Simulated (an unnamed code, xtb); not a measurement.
**Ranking isomers of C3H5BN2S**

6 gas-phase structures of C3H5BN2S, from a drawn sample of its isomers (lower ones may exist). Each was relaxed with GFN2-xTB:

A. `Bc1cnn(S)c1`, a singlet
B. `Bc1[nH]ncc1S`, a singlet
C. `Bc1n[nH]cc1S`, a singlet
D. `Bc1ccnn1S`, a singlet
E. `Bc1ccn(S)n1`, a singlet
F. `Bn1cc(S)cn1`, a singlet

Question: Which do you expect lowest at r2SCAN-D4/def2-SVP, and how would the others follow?

Answer: Calculated order at r2SCAN-D4/def2-SVP: F (0.0), B (10.1), C (15.8), D (30.0), A (30.9), E (33.6) kcal/mol. Less than 1 kcal/mol parts D and A, so the order within that pair means little.

Energies above the lowest of each column, in kcal/mol; the last columns are at B3LYP/def2-SVP geometries and were run for some of them only (a dash: not run or not comparable):

```tsv
structure	GFN2-xTB	HF/STO-3G	r2SCAN-D4/def2-SVP	B3LYP/def2-SVP	CCSD(T)/def2-SVP + ΔMP2/def2-TZVPP
F	0.0	0.0	0.0	0.0	0.0
B	17.7	22.7	10.1	12.8	14.9
C	22.3	27.6	15.8	18.0	19.3
D	25.1	31.3	30.0	–	–
A	26.9	30.6	30.9	–	–
E	28.7	33.7	33.6	–	–
```

Every level run on F puts it lowest or level with the lowest. Flexible structures stand in one conformer each, not always the lowest. Frequencies (GFN2-xTB) were run for B, C, F alone. ΔMP2 is the change of the MP2 energy from the smaller to the larger basis.

Over these structures GFN2-xTB departs from r2SCAN-D4/def2-SVP by 4.6 kcal/mol on average once a common shift is removed. The r2SCAN-D4/def2-SVP energy: about 2.6 s on a shared host. (unnamed code, xtb 6.7.1.)

Hardware for the timed runs behind this: 2 threads of Intel Xeon Platinum 8259CL (Skylake/Cascade Lake). The machines were shared with other jobs. The unnamed code was a development build.
